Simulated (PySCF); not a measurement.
Molecule: SMILES FC(F)(Br)Br, CBr2F2.

Bonds (- single, = double, # triple, : aromatic): F1-C2 1.320 Å, C2-F3 1.320 Å, C2-Br4 1.936 Å, C2-Br5 1.936 Å.

Geometry PBE0-D3(BJ)/def2-SVP throughout; GIAO in PySCF 2.14.0 with density-fitted response routines, gas phase, one conformer, non-relativistic; equivalent atoms averaged; functional PBE0.

Task: How do the shifts δ (against CFCl3, TMS, HBr at the same level) depend on the basis set? (ppm; last column core-seconds on shared hosts with different chips, so compare them loosely)

Result: 
| basis set | functions | F1/F3 | C2 | Br4/Br5 | core-s |
| --- | --- | --- | --- | --- | --- |
| STO-3G | 51 | -31.1 | 114.7 | 369.2 | 3.1 |
| pcSseg-0 | 77 | 14.9 | 166.7 | 1185.2 | 14 |
| 6-31G | 81 | 10.0 | 148.3 | 1099.0 | 6.5 |
| cc-pVDZ | 96 | 12.0 | 150.3 | 1054.2 | 8 |
| 6-31G* | 106 | 12.2 | 143.4 | 1028.9 | 8.4 |
| def2-SVP | 106 | 14.1 | 149.4 | 1083.4 | 7.5 |
| pcSseg-1 | 133 | 10.3 | 150.1 | 1208.8 | 20 |
| aug-cc-pVDZ | 141 | 8.9 | 146.7 | 1116.9 | 22 |
| cc-pVTZ | 176 | 11.7 | 151.4 | 1097.0 | 35 |
| def2-TZVP | 189 | 10.4 | 152.9 | 1128.2 | 19 |
| pcSseg-2 | 234 | 10.1 | 156.1 | 1178.1 | 35 |

Task: Which nucleus moves most, in ppm?

Result: Br4/Br5 (bromine bonded to C): from 369.2 ppm with STO-3G to 1208.8 ppm with pcSseg-1. The smallest spread is 46.0 ppm, at F1/F3.

Task: Taking the largest basis, pcSseg-2 (234 functions), as the yardstick, rank the others by their worst heavy-atom deviation.

Result: pcSseg-0 10.6 ppm (77 functions), pcSseg-1 30.7 ppm (133 functions), def2-TZVP 49.8 ppm (189 functions), aug-cc-pVDZ 61.2 ppm (141 functions), 6-31G 79.1 ppm (81 functions), cc-pVTZ 81.1 ppm (176 functions), def2-SVP 94.7 ppm (106 functions), cc-pVDZ 123.9 ppm (96 functions), 6-31G* 149.2 ppm (106 functions), STO-3G 808.9 ppm (51 functions).

Relativistic effects, spin–orbit coupling among them, are left out; they matter for Br and for the light atoms bonded to it.

A small basis that lands close on one nucleus may do so by chance; judge by the trend and by all nuclei.

Hardware used for the timed runs behind this: one thread of Arm Neoverse N1 (where recorded). Some machines were shared with other jobs.
